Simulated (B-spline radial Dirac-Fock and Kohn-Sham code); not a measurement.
Auger decay of the 4p3/2 hole in Cf⁷⁺

System: californium as Cf⁷⁺, configuration [Rn] 5f5.

The computed values come from a radial B-spline solver: independent-particle radiative and Coulomb Auger rates from relativistic LDA hole-state orbitals, with Dirac-Fock energies. Kinetic energies are configuration averages from the vacuum level; the two-hole energies are estimated from single-hole states.

| transition | kinetic energy (eV) | width (meV) | share (%) |
| --- | --- | --- | --- |
| N3-N4O4 | 17.96 | 212 | 2.7 |
| N3-N4O5 | 30.91 | 313 | 4.0 |
| N3-N5O4 | 77.16 | 1330 | 16.8 |
| N3-N5O5 | 91.22 | 1600 | 20.3 |
| N3-N5P1 | 178.1 | 287 | 3.6 |
| N3-N6O1 | 184.5 | 107 | 1.4 |
| N3-N7O1 | 200.5 | 254 | 3.2 |
| N3-N5P2 | 208.5 | 280 | 3.6 |
| N3-N5O7 | 226.3 | 110 | 1.4 |
| N3-N5P3 | 228.8 | 272 | 3.5 |
| N3-N7O2 | 281.2 | 190 | 2.4 |
| N3-N6O3 | 352.4 | 551 | 7.0 |
| N3-N7O3 | 368.4 | 668 | 8.5 |
| N3-N7O5 | 505.0 | 116 | 1.5 |
| N3-O3O4 | 762.0 | 98.0 | 1.2 |
| N3-O3O5 | 776.7 | 131 | 1.7 |

Coster-Kronig rates are the weakest part of this model and often come out 1.5 to 2.5 times too large. The listed channels hold 83 % of the non-radiative rate. Summed by principal shells, of 7.88 eV in all: NNO 74.1 %, NNP 16.3 %, NOO 7.2 %, NOP 1.5 %, NNN 0.8 %.
